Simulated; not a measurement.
Ionisation ladder of lawrencium, from Lr22+ to Lr43+. Each ion is in the ground configuration listed by NIST, and IE = E(next ion) - E(this ion). Method: non-relativistic Kohn-Sham, PBE, spin-polarised, spherical densities, point nucleus; open shells are filled with parallel spins first (spin-orbit coupling, left out, can overturn this in heavy ions); relativity is left out, which matters for an element this heavy; computed with a radial shooting solver on a logarithmic mesh with Libxc functionals.

| species | configuration | IE, Delta-SCF (eV) | -e(HOMO) (eV) | HOMO | IE, NIST (eV) | kind | error (eV) |
|---|---|---|---|---|---|---|---|
| Lr22+ | [Hg] 5f1 | 451.16 | 441.10 | 6s down | 510 | theory | -58.8 |
| Lr23+ | [Xe] 4f14 5d10 5f1 6s1 | 474.03 | 463.79 | 6s up | 540 | theory | -66.0 |
| Lr24+ | [Xe] 4f14 5d10 5f1 | 564.22 | 548.41 | 5f up | 560 | theory | +4.2 |
| Lr25+ | [Xe] 4f14 5d10 | 756.59 | 739.52 | 5d | 745 | theory | +11.6 |
| Lr26+ | [Xe] 4f14 5d9 | 790.91 | 773.71 | 5d down | 779 | theory | +11.9 |
| Lr27+ | [Xe] 4f14 5d8 | 825.49 | 808.16 | 5d down | 814 | theory | +11.5 |
| Lr28+ | [Xe] 4f14 5d7 | 860.28 | 842.85 | 5d down | 852 | theory | +8.3 |
| Lr29+ | [Xe] 4f14 5d6 | 895.24 | 877.73 | 5d down | 888 | theory | +7.2 |
| Lr30+ | [Xe] 4f14 5d5 | 939.75 | 921.69 | 5d up | 922 | theory | +17.8 |
| Lr31+ | [Xe] 4f14 5d4 | 976.04 | 957.85 | 5d up | 985 | theory | -9.0 |
| Lr32+ | [Xe] 4f14 5d3 | 1012.6 | 994.26 | 5d up | 1020 | theory | -7.4 |
| Lr33+ | [Xe] 4f14 5d2 | 1049.3 | 1030.9 | 5d up | 1061 | theory | -11.7 |
| Lr34+ | [Xe] 4f14 5d1 | 1086.1 | 1067.7 | 5d up | 1098 | theory | -11.9 |
| Lr35+ | [Xe] 4f14 | 1252.6 | 1233.7 | 5p | 1280 | theory | -27.4 |
| Lr36+ | [Kr] 4d10 4f14 5s2 5p5 | 1290.3 | 1271.5 | 5p down | 1320 | theory | -29.7 |
| Lr37+ | [Kr] 4d10 4f14 5s2 5p4 | 1327.9 | 1309.1 | 5p down | 1360 | theory | -32.1 |
| Lr38+ | [Kr] 4d10 4f14 5s2 5p3 | 1375.2 | 1355.8 | 5p up | 1410 | theory | -34.8 |
| Lr39+ | [Kr] 4d10 4f14 5s2 5p2 | 1413.8 | 1394.5 | 5p up | 1570 | theory | -156.2 |
| Lr40+ | [Kr] 4d10 4f14 5s2 5p1 | 1452.2 | 1433.0 | 5p up | 1620 | theory | -167.8 |
| Lr41+ | [Kr] 4d10 4f14 5s2 | 1563.2 | 1543.6 | 5s | 1760 | theory | -196.8 |
| Lr42+ | [Kr] 4d10 4f14 5s1 | 1605.9 | 1586.2 | 5s up | 1810 | theory | -204.1 |
| Lr43+ | [Kr] 4d10 4f14 | 2209.0 | 2169.8 | 4f | 2010 | theory | +199.0 |

Reference values: NIST Atomic Spectra Database (exp. = measured, semi-emp. = semi-empirical, theory = theoretical value adopted there). The ionisation energy per charge of the ion left behind rises most, in proportion, at Lr43+ ([Kr] 4d10 4f14), from 37.348 to 50.204 eV. Relativity is left out here, which matters for elements this heavy. Open shells are spherical and high-spin; term and fine-structure splittings are not resolved.

Cost: 23 timed runs behind this needed 0.18 to 0.25 s of wall time each (median 0.2 s), on one thread (processor not recorded).
